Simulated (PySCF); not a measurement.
CH5Si, charge -1, singlet, at a GFN2-xTB geometry; M062X/def2-SVP, IEF-PCM(2-propanol) (PySCF).

Here is a job for PySCF.
```python
from pyscf import gto, scf, dft, solvent

mol = gto.Mole()
mol.atom = '''
    C    -0.01988719   -0.09948217   -1.26656962
    Si    0.00791311    0.00755088    0.53010163
    H    -0.91126202    0.34846772   -1.73680870
    H     0.86775006    0.32705096   -1.76305989
    H     0.03655798    1.22911263    1.47473221
    H    -1.18943448   -0.69231292    1.11923128
    H     1.20492807   -0.72113763    1.08389994
'''
mol.basis = 'def2-svp'
mol.charge = -1
mol.verbose = 4
mol.build()

mf = dft.RKS(mol)
mf.xc = 'm062x'
mf = mf.PCM()
mf.with_solvent.method = 'IEF-PCM'
mf.with_solvent.eps = 19.264
mf.with_solvent.r_probe = 0.5
mf.kernel()
```

**Question.** Write the output that PySCF gives for this input, abridged.

**Answer.** 
```
PySCF version 2.14.0

[INPUT] verbose = 4
[INPUT] num. atoms = 7
[INPUT] num. electrons = 26
[INPUT] charge = -1
[INPUT] spin (= nelec alpha-beta = 2S) = 0
[INPUT] symmetry False subgroup None
[INPUT] Mole.unit = angstrom
[INPUT] Symbol           X                Y                Z      unit          X                Y                Z       unit  Magmom
[INPUT]  1 C     -0.019887190000  -0.099482170000  -1.266569620000 AA   -0.037581342487  -0.187994055577  -2.393469699494 Bohr   0.0
[INPUT]  2 Si     0.007913110000   0.007550880000   0.530101630000 AA    0.014953610694   0.014269095199   1.001746898886 Bohr   0.0
[INPUT]  3 H     -0.911262020000   0.348467720000  -1.736808700000 AA   -1.722035645518   0.658508554052  -3.282092773762 Bohr   0.0
[INPUT]  4 H      0.867750060000   0.327050960000  -1.763059890000 AA    1.639809957975   0.618036743176  -3.331700333306 Bohr   0.0
[INPUT]  5 H      0.036557980000   1.229112630000   1.474732210000 AA    0.069084569867   2.322686246944   2.786839983975 Bohr   0.0
[INPUT]  6 H     -1.189434480000  -0.692312920000   1.119231280000 AA   -2.247705410314  -1.308281811298   2.115040589246 Bohr   0.0
[INPUT]  7 H      1.204928070000  -0.721137630000   1.083899940000 AA    2.276984052101  -1.362752618818   2.048274033033 Bohr   0.0

nuclear repulsion = 56.3724402286152
number of shells = 29
number of NR pGTOs = 95
number of NR cGTOs = 57
basis = def2-svp
ecp = {}

******** <class 'pyscf.solvent._attach_solvent.PCMRKS'> ********
method = PCMRKS
initial guess = minao
damping factor = 0
level_shift factor = 0
DIIS = <class 'pyscf.scf.diis.CDIIS'>
diis_start_cycle = 1
diis_space = 8
diis_damp = 0
SCF conv_tol = 1e-09
SCF conv_tol_grad = None
SCF max_cycles = 50
direct_scf = True
direct_scf_tol = 1e-13
XC library pyscf.dft.libxc version 7.1.2
    S. Lehtola, C. Steigemann, M. J. T. Oliveira, and M. A. L. Marques,  SoftwareX 7, 1–5 (2018)
XC functionals = m062x
    Y. Zhao and D. G. Truhlar,  Theor. Chem. Acc. 120, 215 (2008)
    Y. Zhao and D. G. Truhlar,  Theor. Chem. Acc. 120, 215 (2008)
radial grids:
    Treutler-Ahlrichs [JCP 102, 346 (1995); DOI:10.1063/1.469408] (M4) radial grids

becke partition: Becke, JCP 88, 2547 (1988); DOI:10.1063/1.454033
pruning grids: <function nwchem_prune>
grids dens level: 3
symmetrized grids: False
atomic radii adjust function: <function treutler_atomic_radii_adjust>
small_rho_cutoff = 0
******** <class 'pyscf.solvent.pcm.PCM'> (In testing) ********

WARN: PCM is an experimental feature. It is still in testing.
Features and APIs may be changed in the future.

lebedev_order = 29 (302 grids per sphere)
eps = 19.264
frozen = False
Set gradient conv threshold to 3.16228e-05
Initial guess from minao.
tot grids = 82344
PCM E_diel = -1.87022983342758e-05
Solvent Energy = -1.87022983342758e-05
init E= -330.170158536068
  HOMO = -0.224177228197204  LUMO = 0.0253834659048797  gap/eV = 6.79089
PCM E_diel = -0.0824696016026226
Solvent Energy = -0.0824696016026226
cycle= 1 E= -330.395315451461  delta_E= -0.225  |g|= 0.448  |ddm|=  2.3
  HOMO = -0.0570783717794034  LUMO = 0.156976210728868  gap/eV = 5.82472
PCM E_diel = -0.0765635234822786
Solvent Energy = -0.0765635234822786
cycle= 2 E= -330.385620390406  delta_E= 0.0097  |g|= 0.489  |ddm|= 1.36
  HOMO = -0.153278344008493  LUMO = 0.131814346412264  gap/eV = 7.75777
PCM E_diel = -0.0785527096495088
Solvent Energy = -0.0785527096495088
cycle= 3 E= -330.457542187829  delta_E= -0.0719  |g|= 0.0276  |ddm|= 0.712
  HOMO = -0.156609885458205  LUMO = 0.129211920386146  gap/eV = 7.77761
PCM E_diel = -0.0784148982163955
Solvent Energy = -0.0784148982163955
cycle= 4 E= -330.457796783231  delta_E= -0.000255  |g|= 0.00834  |ddm|= 0.0549
  HOMO = -0.15599397966047  LUMO = 0.130477929844151  gap/eV = 7.79530
PCM E_diel = -0.0784180564804622
Solvent Energy = -0.0784180564804622
cycle= 5 E= -330.457826297489  delta_E= -2.95e-05  |g|= 0.00141  |ddm|= 0.0191
  HOMO = -0.156072995587351  LUMO = 0.130356542330027  gap/eV = 7.79414
PCM E_diel = -0.0784204450275487
Solvent Energy = -0.0784204450275487
cycle= 6 E= -330.457827299734  delta_E= -1e-06  |g|= 0.000291  |ddm|= 0.00572
  HOMO = -0.156031376306084  LUMO = 0.130385731354123  gap/eV = 7.79381
PCM E_diel = -0.0784224502236927
Solvent Energy = -0.0784224502236927
cycle= 7 E= -330.457827361946  delta_E= -6.22e-08  |g|= 6.39e-05  |ddm|= 0.0018
  HOMO = -0.156023141140761  LUMO = 0.130387340333309  gap/eV = 7.79363
PCM E_diel = -0.0784225805829972
Solvent Energy = -0.0784225805829972
cycle= 8 E= -330.457827366638  delta_E= -4.69e-09  |g|= 1.55e-05  |ddm|= 0.000603
  HOMO = -0.156023160764671  LUMO = 0.130388495413508  gap/eV = 7.79366
PCM E_diel = -0.0784227653519922
Solvent Energy = -0.0784227653519922
cycle= 9 E= -330.457827366993  delta_E= -3.55e-10  |g|= 2.75e-06  |ddm|= 0.000189
  HOMO = -0.156023053121295  LUMO = 0.130388250603197  gap/eV = 7.79365
PCM E_diel = -0.078422773255793
Solvent Energy = -0.078422773255793
Extra cycle  E= -330.457827367  delta_E= -7.11e-12  |g|= 9.95e-07  |ddm|= 2.14e-05
converged SCF energy = -330.457827367
```
